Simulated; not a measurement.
Relaxation path of C2H10Si2 (intended: SMILES C[SiH2]C[SiH3]) (positions of C1 and Si4 exchanged). Level of theory: PBE/def2-TZVP, restricted.

```xyz
14

C      1.7505     0.3375     0.7959
Si    -0.8503     0.3755    -0.8271
C      0.9442    -0.1481    -0.8180
Si    -1.8206    -0.6035     0.4336
H     -1.4468    -0.3747     1.4523
H     -1.7023    -1.6875     0.2301
H     -2.8933    -0.3293     0.3659
H     -0.9522     1.8111    -0.5257
H     -1.4132     0.1209    -2.1611
H      1.4736     0.3543    -1.6533
H      1.0101    -1.2476    -0.9498
H      1.1033    -0.3717     1.9092
H      1.6225     1.7891     0.9931
H      3.1745    -0.0260     0.7549
```
Charge 0, spin multiplicity 1.

Energy above the end point at the optimiser's evaluations (trial steps that it rejected included):

```
evaluation | kcal/mol
        1 | ############################## 324.37
        2 | ######### 102.16
        3 | ## 24.17
        4 |  2.62
        5 |  0.32
        6 |  0.53
        7 |  0.07
        8 |  0.01
        9 |  0.00
       10 |  0.00
       11 |  0.00
       12 |  0.00
       13 |  0.00
       14 |  0.00
       15 |  0.00
```

Distances along the way (Å), for pairs bonded in the intended structure but already apart at this start:

```tsv
evaluation	C1–Si2	C1–H5	C1–H6	C1–H7
1	3.07	3.34	4.04	4.71
3	3.01	3.36	4.19	5.01
6	2.97	3.78	4.51	5.36
9	2.89	3.80	4.50	5.31
12	2.89	3.81	4.50	5.31
15	2.89	3.81	4.49	5.31
```

Outcome: the exchange itself gives the connectivity of an isomer, SMILES CC[SiH2][SiH3], and the relaxation keeps it; minimum (C1). Another start of this set ends 9.81 kcal/mol lower at this level (the intended structure, SMILES C[SiH2]C[SiH3]; C1).
